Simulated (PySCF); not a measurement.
Highest orbital energy against ionisation energy along the halogens

Calculated with PySCF 2.14, no spin-orbit coupling. Each cell gives −ε(HOMO) / ΔSCF in eV; NIST values include spin-orbit coupling, (s) semi-empirical, (t) theoretical.

| species | UHF | LDA | PBE | PBE0 | r2SCAN | NIST (lowest levels) |
| --- | --- | --- | --- | --- | --- | --- |
| F²⁺ (aug-cc-pCVTZ-DK, spin-free X2C) | 63.843 / 62.224 | 51.573 / 63.150 | 51.549 / 62.827 | 54.796 / 62.904 | 52.783 / 63.145 | 62.708 (s) |
| Cl²⁺ (aug-cc-pCVTZ-DK, spin-free X2C) | 39.690 / 38.957 | 33.027 / 39.660 | 33.094 / 39.576 | 34.951 / 39.659 | 33.758 / 39.825 | 39.8 ± 0.11 (s) |
| I²⁺ (aug-cc-pwCVTZ-DK3, spin-free X2C) | 30.324 / 29.849 | 25.562 / 30.498 | 25.489 / 30.286 | 26.912 / 30.402 | 26.001 / 30.559 | 29.57 ± 0.025 |
| At²⁺ (aug-cc-pwCVTZ-DK3, spin-free X2C) | 28.668 / 28.230 | 24.194 / 28.860 | 24.080 / 28.615 | 25.435 / 28.735 | 24.584 / 28.873 | 26.58 ± 0.05 (s) |

Q: How far is −ε(HOMO) from ΔSCF on average for each method, and why?

A: UHF 0.82 eV; LDA -6.95 eV; PBE -6.77 eV; PBE0 -4.90 eV; r2SCAN -6.32 eV. Hartree-Fock orbital energies lack relaxation and so exceed the ΔSCF value; semilocal functionals have convex E(N) from self-interaction, so their HOMO lies far too high; exact exchange moves hybrids part of the way back.
